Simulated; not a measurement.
A structure relaxed at r2SCAN-D4/def2-SVP, charge 0, singlet:

```xyz
23

Pt    0.027   -0.021   -0.004
I     0.822    0.732    2.419
P    -1.136   -1.778    0.950
C    -0.124   -2.988    1.873
C    -2.480   -1.297    2.092
H    -1.811   -2.598    0.009
H     0.638   -3.406    1.198
H    -0.748   -3.801    2.274
H     0.387   -2.461    2.693
H    -2.043   -0.715    2.917
H    -3.195   -0.658    1.554
H    -3.000   -2.184    2.486
I    -0.793   -0.756   -2.424
P     1.177    1.746   -0.957
C     2.448    1.310   -2.196
C     0.122    3.001   -1.764
H     1.915    2.519   -0.022
H     3.184    0.636   -1.733
H     2.957    2.210   -2.572
H     1.958    0.776   -3.024
H    -0.445    2.511   -2.569
H    -0.590    3.398   -1.025
H     0.728    3.825   -2.173
```

Question: Give its formula, name or SMILES.

Answer: trans-PtI2(PMe2H)2 (C4H14I2P2Pt).

Question: Summarise the bond lengths by kind (pairs closer than 1.2 times the sum of covalent radii, bridged metal pairs left out).

Answer: 4 × C–P 1.83 Å; 2 × P–Pt 2.31 Å; 2 × I–Pt 2.66 Å; 12 × C–H 1.10 Å; 2 × H–P 1.42 Å. The metal has 4 neighbours: I 2.66 Å, P 2.31 Å, I 2.66 Å, P 2.31 Å.

In the def2 sets I, Pt take a core potential; there is no spin–orbit coupling.

The r2SCAN-D4/def2-SVP relaxation behind this (23 atoms in its input) took 28 s on 6 threads of Intel Xeon at 2.7 GHz. Launch command: `dft run in.yaml --threads 6 --pin off --events-out ev --progress --plain --max-ram 7833MiB`. The host was shared with other jobs. The program was a development build.
